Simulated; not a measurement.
Excited configurations of the astatine ion At40+: one electron is placed in a higher orbital outside [Kr] 4d8. The ground configuration is [Kr] 4d9. All-electron calculation, Dirac Kohn-Sham, PBE, spin-unpolarised, spherical densities, point nucleus; open shells are shared between the two j in proportion to 2j + 1. Program: a radial shooting solver on a logarithmic mesh with Libxc functionals. Excitation = E - E(ground); binding = E(ion) - E, where the ion is the core of charge +41; n* = 41/sqrt(2 binding) in atomic units. These energies are relativistic, and a one-electron ion of charge +41 with no core already has n* below n in this formula (Dirac formula, point nucleus, mean over j: 5p 4.976, 5f 4.994, 6p 5.975, 6d 5.988, 7s 6.959). The quantum defect is therefore taken as that value minus n*, so that it holds no relativistic shift of the bare ion.

[
 {"outer orbital": "5p", "excitation (eV)": "722.61", "binding (eV)": "1304.6", "n*": "4.187", "quantum defect": "0.789"},
 {"outer orbital": "5f", "excitation (eV)": "971.77", "binding (eV)": "1055.4", "n*": "4.655", "quantum defect": "0.339"},
 {"outer orbital": "6p", "excitation (eV)": "1181.5", "binding (eV)": "845.66", "n*": "5.200", "quantum defect": "0.775"},
 {"outer orbital": "6d", "excitation (eV)": "1250.3", "binding (eV)": "776.94", "n*": "5.426", "quantum defect": "0.562"},
 {"outer orbital": "7s", "excitation (eV)": "1398.9", "binding (eV)": "628.25", "n*": "6.034", "quantum defect": "0.925"}
]

The Delta-SCF ionisation energy is 2027.2 eV (NIST Atomic Spectra Database: 2007 eV, theoretical). Self-interaction in the functional shifts the binding energies and quantum defects, so they are the method's values and not measured ones. Spin polarisation and multiplet splitting are left out, so open shells lie too high by an amount that depends on their filling. Sharing an open shell by 2j + 1 raises it above the true ground level by a part of the spin-orbit splitting, which enters the differences from NIST.

Beside tabulated values, note that spin-unpolarised runs miss the spin-polarisation part of the exchange energy of open shells.

Time and hardware: 7 timed runs behind this took 0.12 to 0.14 s of wall time each (median 0.13 s), on one thread (processor not recorded).
